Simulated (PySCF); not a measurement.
Compound: C8H11 (doublet state).
Structure used (GFN2-xTB), in Å, numbered top down from 1:
```xyz
19
C8H11 angstrom
C     -2.4723    0.1551   -0.6505
C     -1.6204   -0.6816    0.3115
C     -0.1898   -0.2376    0.3064
C      0.2913    0.6499    1.2189
C      1.6212    1.0911    1.2044
C      2.5022    0.6105    0.2223
C      2.0904   -0.2718   -0.7193
C      0.6906   -0.7808   -0.7745
H     -2.1135    0.0511   -1.6719
H     -3.5103   -0.1682   -0.6159
H     -2.4250    1.2069   -0.3773
H     -1.6848   -1.7331    0.0184
H     -2.0308   -0.5839    1.3191
H     -0.3720    1.0263    1.9867
H      1.9657    1.7939    1.9457
H      3.5273    0.9545    0.2262
H      2.7716   -0.6428   -1.4713
H      0.6949   -1.8825   -0.7267
H      0.2537   -0.5478   -1.7597
```

The hyperfine couplings belong to this conformer and change with its torsions.

Identity: `CCC1=CC=C[CH]C1` [radical].

Computed with UKS B3LYP, pcH-1 on C H, non-relativistic, mean-field spin-orbit, GIAO (PySCF 2.14.0). The structure is a single GFN2-xTB conformer in the gas phase; no vibrational or solvent corrections. Couplings are sensitive to structure, and on GFN2-xTB geometries they can be far from those on DFT ones. The SCF solution wasn't tested for stability. ⟨S²⟩ is 0.784 where a pure state has 0.75.

Question: Give the principal g shifts and their parts.

Answer: 
```tsv
Δg (ppm)	1	2	3
relativistic mass correction	-143	-143	-143
gauge correction	-3	27	26
orbital Zeeman/spin–orbit	5	574	778
total	-141	459	661
```

So g = 2.00218, 2.00278, 2.00298 and g_iso = 2.00265; the tensor is rhombic: the two nearest values differ by 25 % of g3 − g1. Axes: g3 points within 7° of the C6–C7 bond.

Question: What are the electron Larmor frequencies g μB B/h along the three axes at 350 mT?

Answer: 9.8080, 9.8110, 9.8120 GHz for g1, g2 and g3, a range of 3.9 MHz.

Question: At 9.349 GHz, how far is the centre of the isotropic spectrum from where a free electron (g = 2.002319) resonates?

Answer: B = hν/(g μB) with μB/h = 13.99624 MHz/mT gives 333.60 mT for the free electron and 333.54 mT at g_iso, 0.05 mT lower.

Question: Average each term over the three axes. Which is largest in size?

Answer: The orbital-Zeeman/spin–orbit term 453, the mass correction -143 and the gauge correction 17 ppm, for a total of 326 ppm. The orbital-Zeeman/spin–orbit term is the largest in size. The mass correction is the same along every axis, so the anisotropy comes from the other two: their spans along these axes are 30 (gauge) and 772 ppm (orbital Zeeman/spin–orbit).

Question: In a frozen sample, at which fields do the three g values resonate at 9.5, 34, 94 and 263 GHz (hyperfine left aside), and which band first spreads them over more than twice a line width of 0.3 mT?

Answer: 
```json
{"band": "X", "GHz": "9.5", "B(g3) mT": "338.87", "B(g2) mT": "338.91", "B(g1) mT": "339.01", "spread mT": "0.14"}
{"band": "Q", "GHz": "34.0", "B(g3) mT": "1212.80", "B(g2) mT": "1212.93", "B(g1) mT": "1213.29", "spread mT": "0.49"}
{"band": "W", "GHz": "94.0", "B(g3) mT": "3353.05", "B(g2) mT": "3353.39", "B(g1) mT": "3354.39", "spread mT": "1.34"}
{"band": "J", "GHz": "263.0", "B(g3) mT": "9381.40", "B(g2) mT": "9382.34", "B(g1) mT": "9385.15", "spread mT": "3.75"}
```

The spread grows in proportion to the frequency. W band is the first where it exceeds 0.6 mT.

The largest Mulliken spin populations are on C5 (+0.56), C7 (+0.43), C3 (+0.43) and C4 (-0.21). Three atoms exceed +0.15. The angles at C5 add up to 360.0°, so it is planar.

The HOMO–LUMO gaps are 4.33 eV among the α and 4.72 eV among the β orbitals.

The SMILES draws the unpaired electron on C7; the largest computed Mulliken spin population is on C5 (0.56 against 0.43).

Run time: the PySCF run behind this (19 atoms in its input) needed 89 s (wall time) on one thread of Arm Neoverse V2, with a peak memory of 1 GiB. The host was shared with other jobs.
